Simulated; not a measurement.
Bk LXII, configuration [Kr].

Method: non-relativistic Kohn-Sham, LB94 model potential, spin-polarised, spherical densities, point nucleus; relativity is left out, which matters for an element this heavy; computed with a radial shooting solver on a logarithmic mesh with Libxc functionals.

Energy parts (eV):
| part | energy |
|---|---|
| kinetic | 709382.35 |
| electron-nucleus | -1532344.41 |
| Hartree | 123082.81 |
(The LB94 potential has no energy functional, so no total or exchange-correlation energy is given.)

Orbitals (lengths in bohr, moments of r in powers of bohr; <r^-3> diverges for s and p1/2):
| orbital | occ. | eigenvalue (eV) | <r^-3> |
|---|---|---|---|
| 1s | 2 | -115982.6 | - |
| 2s | 2 | -23304.42 | - |
| 2p | 6 | -22717.69 | 33400 |
| 3s | 2 | -8474.723 | - |
| 3p | 6 | -8193.969 | 7960 |
| 3d | 10 | -7680.685 | 1457 |
| 4s | 2 | -4235.794 | - |
| 4p | 6 | -4107.226 | 2774 |

The highest occupied level is 4p at -4107.2 eV. The electron density at the nucleus is 6.611e+05 e/bohr^3. For comparison, the ionisation energy in NIST's Atomic Spectra Database is 4202 eV (theoretical). In exact Kohn-Sham theory the highest level is minus the ionisation energy, but local and semilocal functionals leave it too shallow, through self-interaction and a potential that decays too fast; potentials with the right tail come closer. Summed over all electrons, <r^2> = 1.250 bohr^2, which gives a Langevin (diamagnetic) susceptibility term of -0.99 x 10^-6 cm^3/mol. The density falls to 0.001 e/bohr^3 at r = 0.78 bohr.

The calculation behind this took 0.17 s of wall time on one thread (processor not recorded).
